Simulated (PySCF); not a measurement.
Isomers of C3H10Sn, mass 165.980 u with the commonest isotopes. The calculation used PySCF, PBE0-D3(BJ)/def2-SVP geometry optimisation, gas phase, def2 core potentials past Kr. One conformer each, none proved a minimum here; rigid rotors. Atoms past krypton carry def2 core potentials.

**Question.** Order these by radius of gyration √(Σ m r²/M), largest first.
A. SnHMe3 (`[H][Sn]([CH3])([CH3])[CH3]`)
B. SnH2MeEt, `C[CH2][SnH2][CH3]`
C. Sn(iPr)H3 (`[H][Sn]([H])([H])[CH](C)C`)

**Answer.** C (1.345 Å), B (1.317 Å), A (1.183 Å).

**Question.** Order these by rotational constant C, largest first.
A. `[H][Sn]([H])([CH3])[CH2]C` (SnH2MeEt)
B. `[H][Sn]([H])([H])[CH](C)C` (Sn(iPr)H3)
C. `[CH3][SnH]([CH3])[CH3]` (SnHMe3)

**Answer.** C (2452 MHz), A (1811 MHz), B (1751 MHz).

**Question.** Order these by out-of-plane moment Σ m c² = (Ia + Ib − Ic)/2, largest first.
A. SnH2MeEt, `[H][Sn]([H])([CH3])[CH2]C`
B. Sn(iPr)H3, `[SnH3][CH](C)C`
C. `[H][Sn]([CH3])([CH3])[CH3]` (SnHMe3)

**Answer.** C (26.09 u·Å²), B (11.74 u·Å²), A (8.77 u·Å²).

```json
{"SMILES": "[H][Sn]([H])([CH3])[CH2]C", "point group": "near Cs", "Ia (u·Å²)": "54.27", "Ib (u·Å²)": "242.28", "Ic (u·Å²)": "279.01", "κ": "-0.93", "μa (D)": "0.09", "μb (D)": "0.87", "μc (D)": "0.00"}
{"SMILES": "[H][Sn]([H])([H])[CH](C)C", "point group": "–", "Ia (u·Å²)": "70.59", "Ib (u·Å²)": "241.58", "Ic (u·Å²)": "288.69", "κ": "-0.87", "μa (D)": "0.94", "μb (D)": "0.00", "μc (D)": "0.25"}
{"SMILES": "[H][Sn]([CH3])([CH3])[CH3]", "point group": "–", "Ia (u·Å²)": "128.98", "Ib (u·Å²)": "129.31", "Ic (u·Å²)": "206.10", "κ": "0.99", "μa (D)": "0.00", "μb (D)": "0.01", "μc (D)": "0.60"}
```

Timing: 3 timed runs behind this (PBE0-D3(BJ)/def2-SVP geometry optimisation; inputs of 14 atoms) took 99 s to 2.4 min of wall time each, on one thread of AMD EPYC or Intel Xeon at 2.5 GHz. The hosts were shared, so the times are rough.
